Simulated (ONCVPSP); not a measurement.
PBEsol ONCV dataset for Fm, scalar-relativistic all-electron reference.

```
Element                 : Fm
Generator               : ONCVPSP 4.0.1
Type                    : optimised norm-conserving Vanderbilt (ONCV)
Functional              : PBEsol
Relativity              : scalar-relativistic
Frozen core             : [Xe] 4f14 5d10 5f11
Valence charge          : 11
Reference configuration : 6s2 6p6 6d1 7s1.75 7p0.25
Partial waves           : 6s+7s: rc 2.25 bohr, ncon 4, nbas 8, qcut 6.3 1/bohr, 2 projectors; 6p+7p: rc 2.55 bohr, ncon 4, nbas 8, qcut 5 1/bohr, 2 projectors; 6d: rc 3.05 bohr, ncon 3, nbas 8, qcut 5 1/bohr, 2 projectors, debl 3 Ha
Local potential         : polynomial inside 1.60 bohr (lpopt 3, dvloc0 6 Ha)
Core correction         : Teter function fitted to the true core (icmod 2), fcfact 0.15
```

- Cutoffs needed: 12 Ha and 15 Ha (the cutoffs (Ha) at which the residual kinetic energy of the hardest occupied pseudo-wave falls to 1 and 0.1 mHa per electron)
- Ghost test: no bound ghost flagged; no localised positive-energy state flagged
- Largest excitation error: -354 meV (all-electron minus pseudo) for 6s2 6p5 6d1 7s2 7p0, out of 4 test configurations
- rms error of d²Exc/dni dnj: 7.33 mHa without and 6.14 mHa with the model core

Cost: the ONCVPSP run behind this needed 8.2 s on one thread (processor not recorded).
